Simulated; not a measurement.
K V, configuration [Ne] 3s2 3p3 (the NIST ground configuration). All-electron calculation, Dirac Kohn-Sham, LDA (Slater exchange, Perdew-Wang correlation), spin-unpolarised, spherical densities, point nucleus; open shells fill j = l - 1/2 first. Program: a radial shooting solver on a logarithmic mesh with Libxc functionals.

X-ray form factor f0, the Fourier transform of the density (f0(0) = 15):

sin(theta)/lambda (1/angstrom),f0 (electrons)
0.05,14.823
0.1,14.318
0.15,13.558
0.2,12.645
0.25,11.678
0.3,10.742
0.4,9.152
0.5,8.001
0.6,7.173
0.8,5.919
1,4.804
1.25,3.596
1.5,2.704
2,1.747

The calculation behind this took 0.11 s on one thread (processor not recorded).
